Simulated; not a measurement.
Reactions of C3H10Si2, SMILES `[SiH3]C=CC[SiH3]`.

Isolated molecules relaxed with PBE0-D4/def2-TZVP; ΔE leaves out vibrations. CBS: MP2 limit from def2 TZ/QZ plus the TZ coupled-cluster correction, frozen cores. Double bonds are as drawn, so ΔE can hold a change between cis and trans. For Ge outer-core shells are correlated without core-valence functions, which leaves a few kJ/mol of doubt a bond. Scalar relativity is left out up to krypton. Each species was taken in one conformer, which may not be the lowest.

Question: Order these by ΔE at CCSD(T)/CBS, lowest first. (Estimate.)
A. `[SiH3]/C=C/C[SiH3]` + `[CH3][GeH2][C]#CF` → `FC#[C][GeH2][SiH3]` + `C/C=C\C[SiH3]`
B. `[SiH3]/C=C/C[SiH3]` + `BN[SiH2]Cl` → `BN([SiH3])[SiH2]Cl` + `C=CC[SiH3]`
C. `[SiH3]/C=C/C[SiH3]` + `BC(=C)[SiH2]C` → `BC(=C)[SiH2][SiH3]` + `CC/C=C/[SiH3]`
D. `[SiH3]/C=C/C[SiH3]` + `O[CH2][ZnH]` → `[SiH3]O[CH2][ZnH]` + `C=CC[SiH3]`

Answer: D (-92.2 kJ/mol), B (-37.5 kJ/mol), A (+14.1 kJ/mol), C (+37.5 kJ/mol).

Largest T1 diagnostic: 0.014, for `O[CH2][ZnH]`.

Wall times of runs on species here: PBE0-D4/def2-TZVP vibrational analysis (8 runs), 60 s to 9.3 min each. They ran on 2 to 4 threads of various Arm Neoverse and Intel Xeon processors (where recorded). Some shared hosts; development build.
